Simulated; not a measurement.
Question: The table gives one normalised radial function P(r) = r R(r) of At71+ in [Ne] 3s2 3p2 (r in bohr). All-electron calculation, scalar-relativistic Kohn-Sham, PBE, spin-polarised, spherical densities, finite nucleus; open shells are filled with parallel spins first (spin-orbit coupling, left out, can overturn this in heavy ions); Fermi nuclear charge, rms radius 5.5391 fm. Program: a radial shooting solver on a logarithmic mesh with Libxc functionals.

r	P
0.001921	0.7450
0.002384	0.8398
0.002958	0.9340
0.003642	1.0178
0.004521	1.0880
0.00561	1.1275
0.006963	1.1183
0.008642	1.0391
0.01064	0.8751
0.01321	0.5943
0.01639	0.1918
0.02034	-0.3185
0.02504	-0.8641
0.03108	-1.3895
0.03858	-1.7238
0.04788	-1.6916
0.05895	-1.1863
0.07316	-0.1660
0.0908	1.1470
0.1127	2.3280
0.1387	2.9031
0.1722	2.6969
0.2137	1.8814
0.2652	0.9642
0.3266	0.3619
0.4053	0.0861
0.503	0.0122

Which n and l does it have? It may be an empty orbital.

Answer: n = 3, l = 0: the number of nodes gives n - l - 1 = 2, the rise at small r (about r^(l+1), flatter next to the nucleus through relativity) gives l, and the extent must fit the shell. The curve is that of 3s up; the table hardly tells the two spins apart. 3s up: eigenvalue -9520.2 eV, 2 radial nodes at r = 0.0179, 0.0753 bohr, <r> = 0.154 bohr, 90 % of the charge inside 0.224 bohr.

Time and hardware: the run behind this needed 0.12 s on one thread (processor not recorded).
